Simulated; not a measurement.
```yaml
crystal:
  periodic: [false, false, false]
  atoms:
    - {symbol: Mo, position_ang: [0.515171, 0.012354, 0.637749]}
    - {symbol: O, position_ang: [0.327043, -0.011071, 2.334920]}
    - {symbol: O, position_ang: [2.197049, 0.045350, 0.341059]}
    - {symbol: O, position_ang: [-0.304698, 1.519363, -0.096194]}
    - {symbol: C, position_ang: [-0.096713, 2.951115, -0.183762]}
    - {symbol: C, position_ang: [1.176474, 3.200523, -0.998990]}
    - {symbol: C, position_ang: [-1.336832, 3.506816, -0.891956]}
    - {symbol: C, position_ang: [0.028793, 3.505977, 1.240425]}
    - {symbol: H, position_ang: [1.374089, 4.287367, -1.089046]}
    - {symbol: H, position_ang: [2.052615, 2.726598, -0.512760]}
    - {symbol: H, position_ang: [1.074321, 2.778482, -2.018513]}
    - {symbol: H, position_ang: [-1.444870, 3.050557, -1.895523]}
    - {symbol: H, position_ang: [-1.254637, 4.605379, -1.012057]}
    - {symbol: H, position_ang: [-2.249829, 3.283361, -0.305925]}
    - {symbol: H, position_ang: [0.915777, 3.081180, 1.753060]}
    - {symbol: H, position_ang: [-0.870156, 3.253581, 1.836797]}
    - {symbol: H, position_ang: [0.138277, 4.608593, 1.220276]}
    - {symbol: O, position_ang: [-0.255493, -1.507498, -0.120896]}
    - {symbol: C, position_ang: [-0.171371, -2.951470, -0.036389]}
    - {symbol: C, position_ang: [-0.505993, -3.370007, 1.399784]}
    - {symbol: C, position_ang: [-1.208200, -3.484310, -1.031325]}
    - {symbol: C, position_ang: [1.249572, -3.371586, -0.429713]}
    - {symbol: H, position_ang: [-0.474824, -4.473252, 1.499525]}
    - {symbol: H, position_ang: [0.218685, -2.935525, 2.117483]}
    - {symbol: H, position_ang: [-1.519800, -3.021429, 1.680366]}
    - {symbol: H, position_ang: [-2.222560, -3.132684, -0.757835]}
    - {symbol: H, position_ang: [-1.208335, -4.592459, -1.034180]}
    - {symbol: H, position_ang: [-0.979036, -3.129330, -2.055440]}
    - {symbol: H, position_ang: [1.996379, -2.937663, 0.265381]}
    - {symbol: H, position_ang: [1.488735, -3.023387, -1.454197]}
    - {symbol: H, position_ang: [1.350379, -4.474944, -0.402135]}
basis:
  gaussian: {orbitals: def2-TZVP}
magnetization: {spin_polarized: true, initial_magnetization: 2}
hamiltonian: {xc: pbe0, dispersion: d4}
scf: {omitted_lower_state_checks: [starts]}
output: {orbitals: {seedname: orbitals}}
```

```sh
$ dft run in.yaml --threads 4 --pin off --events-out ev --progress --plain --max-ram 6963MiB
```

(1) Does this run fit into the memory that it is given?

Results:

(1) No. It has 520 basis functions, and the program plans for 8 GiB where 7 GiB are given.

Run time: the PBE0-D4/def2-TZVP single point behind this (31 atoms in its input) lasted 18 s of wall time on 4 threads of Arm Neoverse V1. The host was shared with other jobs. The program was a development build.
